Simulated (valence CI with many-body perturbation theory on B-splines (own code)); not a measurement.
# Forbidden lines of Lv13+

Computed by configuration interaction combined with many-body perturbation theory (CI+MBPT): three valence electrons over a frozen Dirac-Fock core [Rn] 5f14, a basis of 7 s, 7 p, 8 d, 6 f, 4 g, 1 h functions for each j, with the one-electron correlation potential Σ1 (screened to all orders), the two-electron term Σ2, the three-electron term Σ3, Breit, model QED; selected single and double excitations, second order for the rest, scaled by the run's own slope (own B-spline code, finite nucleus).

No measured levels were compared; by estimate terms of the open shell hold to 2 to 4 % of their energy, and close levels can change places. Excitations out of the core, of the other parity, are not computed and may begin above about 47.6 eV (a cautious bound); beyond it only levels of the ground parity were kept, without lifetimes. The start configuration was taken from a lighter ion of the sequence.

Lines 51 to 100 of 119 in falling wavelength, among levels below 383540 cm⁻¹, chosen from the decays that carry over 1 % of a level's rate. Wavelengths and rates use the calculated energies, so an error of 3000 cm⁻¹ moves a line at 114.4 nm by 3.4 % and its rate by three times that or more. Electric multipoles are in the length gauge, E1 and E2 with the static RPA response of the core. S is in atomic units (e²a₀⁴ for E2 and M2, e²a₀⁶ for E3), for M1 in squared Bohr magnetons. Weak lines are less certain than strong ones. Lines between different terms over intervals too small for the method are left out, as are lines whose strength nearly cancels.

Levels are named by their leading jj configuration (3d3/2^4 stands for four electrons in 3d with j = 3/2), which in mixed levels can hold well under half, so a name can repeat and another be missing. Letters in brackets count levels of one name in rising energy.

| λ vac (nm) | Upper | Lower | Type | A (s⁻¹) | S (a.u.) |
| --- | --- | --- | --- | --- | --- |
| 114.4 | (6d3/2 6d5/2^2) J=5/2 [b] | (6d3/2^2 6d5/2) J=5/2 [a] | M1 | 1.70e+02 | 5.67e-02 |
| 112.5 | (6d3/2 6d5/2^2) J=7/2 [b] | (6d3/2^2 6d5/2) J=5/2 [a] | M1 | 1.63e+02 | 6.90e-02 |
| 111.0 | (6d3/2^2 6d5/2) J=5/2 [b] | (6d3/2^3) J=3/2 | M1 | 3.79e+02 | 1.16e-01 |
| 111.0 | (6d3/2^2 6d5/2) J=5/2 [b] | (6d3/2^3) J=3/2 | E2 | 3.35e+01 | 3.03e-01 |
| 105.8 | (6d5/2^3) J=5/2 | (6d3/2 6d5/2^2) J=7/2 [a] | M1 | 1.78e+03 | 4.69e-01 |
| 102.7 | (6d3/2 6d5/2^2) J=3/2 [b] | (6d3/2^2 6d5/2) J=1/2 | M1 | 8.08e+01 | 1.30e-02 |
| 102.3 | (6d3/2 6d5/2^2) J=3/2 [b] | (6d3/2^2 6d5/2) J=7/2 | E2 | 1.61e+02 | 6.48e-01 |
| 97.03 | (6d3/2 6d5/2^2) J=3/2 [b] | (6d3/2^2 6d5/2) J=3/2 | M1 | 6.15e+02 | 8.33e-02 |
| 91.40 | (6d3/2 6d5/2^2) J=3/2 [b] | (6d3/2^2 6d5/2) J=5/2 [a] | M1 | 1.08e+03 | 1.23e-01 |
| 71.23 | (6d3/2 6d5/2^2) J=5/2 [b] | (6d3/2^3) J=3/2 | E2 | 1.02e+02 | 1.00e-01 |
| 58.67 | (6d3/2 6d5/2 7s) J=7/2 [a] | (6d3/2 6d5/2^2) J=11/2 | E2 | 2.08e+03 | 1.03e+00 |
| 56.57 | (6d3/2 6d5/2 7s) J=5/2 [a] | (6d3/2 6d5/2^2) J=5/2 [a] | E2 | 3.97e+03 | 1.23e+00 |
| 56.28 | (6d3/2^2 7s) J=3/2 | (6d3/2^2 6d5/2) J=1/2 | E2 | 4.68e+03 | 9.43e-01 |
| 56.28 | (6d3/2 6d5/2 7s) J=5/2 [b] | (6d3/2 6d5/2^2) J=7/2 [b] | E2 | 3.66e+03 | 1.11e+00 |
| 56.19 | (6d3/2^2 7s) J=3/2 | (6d3/2^2 6d5/2) J=7/2 | E2 | 6.15e+03 | 1.23e+00 |
| 56.13 | (6d3/2 6d5/2 7s) J=9/2 | (6d3/2 6d5/2^2) J=7/2 [b] | E2 | 2.39e+03 | 1.19e+00 |
| 55.81 | (6d3/2 6d5/2 7s) J=5/2 [b] | (6d3/2 6d5/2^2) J=5/2 [b] | E2 | 2.46e+03 | 7.15e-01 |
| 55.47 | (6d3/2 6d5/2 7s) J=5/2 [a] | (6d3/2 6d5/2^2) J=1/2 | E2 | 2.06e+03 | 5.80e-01 |
| 55.26 | (6d3/2^2 7s) J=1/2 | (6d3/2^2 6d5/2) J=5/2 [b] | E2 | 2.75e+04 | 2.53e+00 |
| 55.08 | (6d3/2 6d5/2 7s) J=7/2 [a] | (6d3/2 6d5/2^2) J=9/2 | E2 | 9.36e+03 | 3.39e+00 |
| 54.90 | (6d3/2 6d5/2 7s) J=5/2 [a] | (6d3/2 6d5/2^2) J=3/2 [a] | E2 | 5.46e+03 | 1.46e+00 |
| 54.55 | (6d3/2 6d5/2 7s) J=3/2 [a] | (6d3/2 6d5/2^2) J=5/2 [a] | E2 | 1.53e+04 | 2.64e+00 |
| 54.55 | (6d3/2^2 7s) J=3/2 | (6d3/2^2 6d5/2) J=3/2 | E2 | 1.03e+04 | 1.78e+00 |
| 54.31 | (6d3/2^2 7s) J=5/2 | (6d3/2^2 6d5/2) J=9/2 | E2 | 1.96e+04 | 4.97e+00 |
| 54.04 | (6d3/2^2 7s) J=5/2 | (6d3/2^2 6d5/2) J=7/2 | E2 | 1.10e+04 | 2.72e+00 |
| 53.53 | (6d3/2 6d5/2 7s) J=3/2 [a] | (6d3/2 6d5/2^2) J=1/2 | E2 | 2.60e+03 | 4.08e-01 |
| 53.51 | (6d3/2 6d5/2 7s) J=9/2 | (6d3/2 6d5/2^2) J=11/2 | E2 | 1.65e+04 | 6.46e+00 |
| 53.48 | (6d3/2 6d5/2 7s) J=7/2 [a] | (6d3/2 6d5/2^2) J=7/2 [a] | E2 | 7.67e+03 | 2.40e+00 |
| 52.99 | (6d3/2 6d5/2 7s) J=3/2 [a] | (6d3/2 6d5/2^2) J=3/2 [a] | E2 | 2.83e+03 | 4.22e-01 |
| 52.72 | (6d3/2^2 7s) J=3/2 | (6d3/2^2 6d5/2) J=5/2 [a] | E2 | 1.46e+04 | 2.12e+00 |
| 52.52 | (6d3/2^2 7s) J=5/2 | (6d3/2^2 6d5/2) J=3/2 | E2 | 2.07e+03 | 4.42e-01 |
| 52.09 | (6d3/2 6d5/2 7s) J=5/2 [a] | (6d3/2 6d5/2^2) J=7/2 [a] | E2 | 1.92e+04 | 3.93e+00 |
| 51.78 | (6d3/2 6d5/2 7s) J=5/2 [b] | (6d3/2 6d5/2^2) J=3/2 [a] | E2 | 6.39e+03 | 1.28e+00 |
| 50.82 | (6d3/2^2 7s) J=5/2 | (6d3/2^2 6d5/2) J=5/2 [a] | E2 | 7.84e+03 | 1.42e+00 |
| 50.63 | (6d3/2 6d5/2 7s) J=5/2 [b] | (6d3/2 6d5/2^2) J=9/2 | E2 | 2.95e+04 | 5.25e+00 |
| 50.51 | (6d3/2 6d5/2 7s) J=9/2 | (6d3/2 6d5/2^2) J=9/2 | E2 | 7.59e+03 | 2.23e+00 |
| 50.37 | (6d3/2 6d5/2 7s) J=3/2 [a] | (6d3/2 6d5/2^2) J=7/2 [a] | E2 | 2.21e+03 | 2.56e-01 |
| 49.28 | (6d3/2 6d5/2 7s) J=5/2 [b] | (6d3/2 6d5/2^2) J=7/2 [a] | E2 | 2.83e+03 | 4.41e-01 |
| 47.52 | (6d3/2 6d5/2 7s) J=3/2 [b] | (6d3/2 6d5/2^2) J=7/2 [a] | E2 | 2.19e+04 | 1.89e+00 |
| 46.83 | (6d3/2 6d5/2 7s) J=7/2 [a] | (6d3/2^2 6d5/2) J=5/2 [b] | E2 | 2.06e+03 | 3.31e-01 |
| 45.86 | (6d3/2^2 7s) J=1/2 | (6d3/2^2 6d5/2) J=5/2 [a] | E2 | 1.41e+04 | 5.10e-01 |
| 45.76 | (6d3/2 6d5/2 7s) J=5/2 [a] | (6d3/2^2 6d5/2) J=5/2 [b] | E2 | 1.27e+03 | 1.37e-01 |
| 44.43 | (6d3/2 6d5/2 7s) J=3/2 [a] | (6d3/2^2 6d5/2) J=5/2 [b] | E2 | 9.12e+03 | 5.64e-01 |
| 43.57 | (6d3/2 6d5/2 7s) J=5/2 [b] | (6d3/2^2 6d5/2) J=5/2 [b] | E2 | 1.07e+04 | 8.96e-01 |
| 43.49 | (6d3/2 6d5/2 7s) J=9/2 | (6d3/2^2 6d5/2) J=5/2 [b] | E2 | 1.67e+04 | 2.32e+00 |
| 42.02 | (6d3/2 6d5/2 7s) J=7/2 [a] | (6d3/2^2 6d5/2) J=9/2 | E2 | 5.57e+03 | 5.21e-01 |
| 41.85 | (6d3/2 6d5/2 7s) J=7/2 [a] | (6d3/2^2 6d5/2) J=7/2 | E2 | 1.46e+04 | 1.34e+00 |
| 41.21 | (6d3/2^2 7s) J=3/2 | (6d3/2^3) J=3/2 | E2 | 2.50e+04 | 1.06e+00 |
| 41.15 | (6d3/2 6d5/2 7s) J=5/2 [a] | (6d3/2^2 6d5/2) J=9/2 | E2 | 3.99e+04 | 2.52e+00 |
| 41.04 | (6d3/2 6d5/2 7s) J=5/2 [a] | (6d3/2^2 6d5/2) J=1/2 | E2 | 7.71e+03 | 4.81e-01 |

The calculation behind this needed 98 s (wall time) on one thread of Intel Xeon at 2.3 GHz. The host was shared with other jobs.
